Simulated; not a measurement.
Reactions of ClH₈N₃Si₂, SMILES `N[SiH2]N[SiH](N)Cl`.

Gas-phase electronic energies from the program, PBE0-D4/def2-TZVP geometries. CCSD(T)/CBS is the MP2 limit (def2-TZVPP, def2-QZVPP) plus CCSD(T) − MP2 in def2-TZVPP, frozen cores. This one scheme is used for every species. DFT in def2-TZVPP. For Ge outer-core shells are correlated without core-valence functions, which leaves a few kJ/mol of doubt a bond. Scalar relativity is left out up to krypton. One conformer a species, not always the lowest.

| reaction | PBE0-D4 (kJ/mol) | B2PLYP (kJ/mol) |
| --- | --- | --- |
| `N[SiH2]N[SiH](N)Cl` + `[NH2][GeH2][OH]` → `[NH2][GeH2][O][SiH](N)Cl` + `N[SiH2]N` | -54 | -60 |
| `N[SiH2]N[SiH](N)Cl` + `C=CS` → `C=CS[SiH2]N` + `N[SiH](N)Cl` | 3 | 6 |
| `N[SiH2]N[SiH](N)Cl` + `NBCF` → `N[Si@H](F)N[Si@@H](N)Cl` + `CBN` | -240 | -249 |
| `N[SiH2]N[SiH](N)Cl` + H₂S → `N[SiH](S)Cl` + `N[SiH2]N` | 14 | 17 |
| `N[SiH2]N[SiH](N)Cl` + `N[Si@H](O)O[Si@@H](N)O` → `N[Si@H](Cl)O[Si@@H](N)O` + `N[SiH2]N[SiH](N)O` | 2 | 3 |
| `N[SiH2]N[SiH](N)Cl` + `OC1=NB1` → `N[SiH](Cl)N[SiH3]` + `NB1N=C1O` | -29 | -28 |
| `N[SiH2]N[SiH](N)Cl` + `N[SiH2]F` → `N[SiH3]` + `N[Si@H](F)N[Si@@H](N)Cl` | 1 | 1 |
| `N[SiH2]N[SiH](N)Cl` + `C[SiH2]N[SiH2]O` → `N[SiH2]N[SiH](N)O` + `C[SiH2]N[SiH2]Cl` | -10 | -9 |
| `N[SiH2]N[SiH](N)Cl` + H₂ → `N[SiH](Cl)N[SiH3]` + NH₃ | 45 | 43 |
| `N[SiH2]N[SiH](N)Cl` + `F[SiH]([SiH3])S` → `N[SiH2][SiH](F)S` + `N[SiH](Cl)N[SiH3]` | 26 | 26 |

(1) Give the CCSD(T)/CBS values in the same order. (An estimate is asked.)

Largest T1 diagnostic: 0.014, for `OC1=NB1`.

## Answers

(1) The program gave: -58, 7, -253, 19, 3, -22, 0, -9, 46, 26 kJ/mol.

Wall-clock times of runs on species here (2 to 15 atoms): PBE0-D4/def2-TZVPP single point (26 runs), 0.05 to 8.1 s each on 2 to 4 threads, plus one NVIDIA H100 GPU for 7 of the runs; PBE0-D4/def2-TZVP vibrational analysis (16 runs), 0.15 s to 4.1 min each on 2 to 4 threads. They ran on various AMD EPYC, Arm Neoverse and Intel Xeon processors (where recorded). Some hosts and some GPUs were shared with other jobs. The program was a development build.
